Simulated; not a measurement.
Reactions of CH7BO3Si, SMILES `C[SiH2]OB(O)O`.

Computed with an electronic-structure code on PBE0-D4/def2-TZVP structures; ΔE is electronic, products minus reactants. CCSD(T)/CBS adds triple-zeta CCSD(T) − MP2 to the extrapolated MP2 energy (def2 sets, frozen cores). This one scheme is used for every species, atoms too. Functionals use def2-TZVPP. Open shells (•) are unrestricted, without spin–orbit coupling. Spin–orbit coupling would lower the free atoms: a little for B, C, O, Si. Elements past krypton have def2 core potentials. Bonds to Br, Se, Te are less sure, by a few kJ/mol each and by 10 to 20 or more in all where they break to atoms, as the def2 sets lack core-valence functions. Scalar relativity is left out up to krypton. Each species was taken in one conformer, which may not be the lowest.

```json
{"reaction": "`C[SiH2]OB(O)O` + PH₃ → `C[SiH2]P` + `OB(O)O`", "PBE0-D4 (eV)": "0.65", "CCSD/CBS(def2) (eV)": "0.83"}
{"reaction": "`C[SiH2]OB(O)O` + `C[SeH]` → `C[Se]B(O)O` + `C[SiH2]O`", "PBE0-D4 (eV)": "0.75", "CCSD/CBS(def2) (eV)": "0.81"}
{"reaction": "`C[SiH2]OB(O)O` + `C[SiH2][TeH]` → `C[SiH2][Te]B(O)O` + `C[SiH2]O`", "PBE0-D4 (eV)": "0.91", "CCSD/CBS(def2) (eV)": "0.98"}
{"reaction": "`C[SiH2]OB(O)O` + HBr → `OB(O)Br` + `C[SiH2]O`", "PBE0-D4 (eV)": "0.55", "CCSD/CBS(def2) (eV)": "0.61"}
{"reaction": "`C[SiH2]OB(O)O` + `CC=S` → `C[SiH2]CC=S` + `OB(O)O`", "PBE0-D4 (eV)": "0.86", "CCSD/CBS(def2) (eV)": "1.01"}
{"reaction": "`C[SiH2]OB(O)O` + NH₃ → `NB(O)O` + `C[SiH2]O`", "PBE0-D4 (eV)": "0.43", "CCSD/CBS(def2) (eV)": "0.46"}
{"reaction": "`C[SiH2]OB(O)O` + H₂ → `OB(O)O[SiH3]` + CH₄", "PBE0-D4 (eV)": "-0.18", "CCSD/CBS(def2) (eV)": "-0.22"}
{"reaction": "`C[SiH2]OB(O)O` + `C=CS` → `C=CS[SiH2]C` + `OB(O)O`", "PBE0-D4 (eV)": "0.29", "CCSD/CBS(def2) (eV)": "0.42"}
{"reaction": "`C[SiH2]OB(O)O` → `[CH2]` (triplet) + `OB(O)O[SiH3]`", "PBE0-D4 (eV)": "5.02", "CCSD/CBS(def2) (eV)": "4.92"}
{"reaction": "`C[SiH2]OB(O)O` → B• + C• + 7 H• + 3 O• + Si•", "PBE0-D4 (eV)": "54.81", "CCSD/CBS(def2) (eV)": "54.49"}
```

(1) Give the CCSD(T)/CBS values in the same order. (Best estimate.)

Largest T1 diagnostic: 0.016, for `CC=S`.

## Answers

(1) The calculation gave: 0.80, 0.77, 0.92, 0.58, 0.98, 0.46, -0.18, 0.39, 5.04, 55.21 eV.

Wall-clock times of runs on species here (2 to 13 atoms): PBE0-D4/def2-TZVPP single point (21 runs), 0.05 to 6.5 s each on 2 to 4 threads, plus one NVIDIA H100 GPU for 2 of the runs; CCSD(T)/def2-TZVPP single point (21 runs), 0.1 s to 3.7 min each on 2 to 4 threads, plus one NVIDIA H100 GPU for 5 of the runs; PBE0-D4/def2-TZVP relaxation (21 runs), 0.15 to 75 s each on 2 to 4 threads, plus one NVIDIA H100 GPU for 3 of the runs; PBE0-D4/def2-TZVP vibrational analysis (17 runs), 0.15 s to 3.3 min each on 2 to 4 threads. They ran on various AMD EPYC, Arm Neoverse and Intel Xeon processors (where recorded). Some hosts and some GPUs were shared, and the program was a development build.
